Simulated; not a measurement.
Basis sets compared for W(C(OH)H)(CO)5 (C6H2O6W). Total charge 0; singlet. Geometry PBE0-D4/def2-SVP. The program on 4 threads of Arm Neoverse V2 on a shared host; times are rough, and most runs start from earlier orbitals.

```xyz
15

W    -0.253   -0.120   -0.331
C     0.942    0.179    1.373
O     1.534    1.298    1.731
H     1.156   -0.627    2.108
H     2.036    1.203    2.555
C    -1.443   -0.458   -2.015
O    -2.093   -0.637   -2.939
C     1.166    0.840   -1.495
O     1.955    1.380   -2.122
C    -1.660   -1.053    0.862
O    -2.431   -1.572    1.530
C    -1.136    1.729   -0.039
O    -1.610    2.757    0.127
C     0.663   -1.951   -0.603
O     1.171   -2.968   -0.743
```

In the def2 sets W takes a core potential; there is no spin–orbit coupling.

```tsv
level	functions	energy (Eh)	HOMO (eV)	LUMO (eV)	wall time
PBE-D4/def2-SVP	210	-747.1995	-5.39	-3.08	3.1 s
PBE0-D4/def2-SVP	210	-747.0944	-6.28	-2.30	5 s
```

Q: Estimate the rows for PBE-D4/def2-TZVP, PBE0-D4/def2-TZVP (with forces).

A: 
```tsv
level	functions	energy (Eh)	HOMO (eV)	LUMO (eV)	wall time
PBE-D4/def2-TZVP	424	-748.0111	-5.52	-3.25	6.5 s
PBE0-D4/def2-TZVP (with forces)	424	-747.9086	-6.33	-2.39	22 s
```
